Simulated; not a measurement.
Reactions of GaH₃O₂Se (`[OH][Ga]([OH])[SeH]`).

Gas-phase electronic energies from the program, PBE0-D4/def2-TZVP geometries. CBS: MP2 limit from def2 TZ/QZ plus the TZ coupled-cluster correction, frozen cores. This one scheme is used for every species. For Ga, Ge, Se outer-core shells are correlated without core-valence functions, which leaves a few kJ/mol of doubt a bond. Scalar relativity is left out up to krypton. Each species was taken in one conformer, which may not be the lowest.

**Question.** Order these by ΔE at CCSD(T)/CBS, lowest first. (Estimate.)
A. `[OH][Ga]([OH])[SeH]` + CH₃OH → `C[O][Ga]([OH])[OH]` + H₂Se
B. `[OH][Ga]([OH])[SeH]` + `[OH][GeH]([SH])[CH2]F` → `[OH][GeH]([SH])[SeH]` + `[OH][Ga]([OH])[CH2]F`
C. `[OH][Ga]([OH])[SeH]` + ethane → `C[CH2][Ga]([OH])[OH]` + H₂Se

**Answer.** B (+33.9 kJ/mol), A (+51.8 kJ/mol), C (+109.7 kJ/mol).

Largest T1 diagnostic: 0.014, for `C[O][Ga]([OH])[OH]`.

Wall-clock times of runs on species here: PBE0-D4/def2-TZVP vibrational analysis (6 runs), 4.5 s to 2.9 min each. They ran on 2 to 4 threads of AMD EPYC 7R13 or Arm Neoverse V2 (where recorded), plus one NVIDIA H100 GPU for one of the runs. Some shared hosts and GPUs; development build.
